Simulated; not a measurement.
Results at the PBE0-D4/def2-TZVP geometry: LUMO energy (PBE/def2-TZVPP) -2.93 eV; HOMO–LUMO gap (PBE0/def2-TZVPP) 5.47 eV; HOMO energy (ωB97M-V/def2-TZVPP) -9.53 eV.

Each molecule was computed in one conformer, which needn't be the lowest.

(1) Which molecule gave them?
A. `C=C([SiH3])CF`
B. `O=C[SiH2]O[SiH3]`
C. `FC(=C=S)[O][GeH3]`
D. `O=CO[SiH2][SiH3]`

Answers

(1) B. The others give `C=C([SiH3])CF`: -1.44, 7.42, -10.09; `O=CO[SiH2][SiH3]`: -1.65, 7.69, -10.36; `FC(=C=S)[O][GeH3]`: -3.58, 3.22, -7.90.

Wall times of runs on species here: PBE0-D4/def2-TZVP vibrational analysis (2 runs), 2.7 to 3.2 min each. They ran on 4 threads of Arm Neoverse V1 or Arm Neoverse V2. Shared hosts; development build.
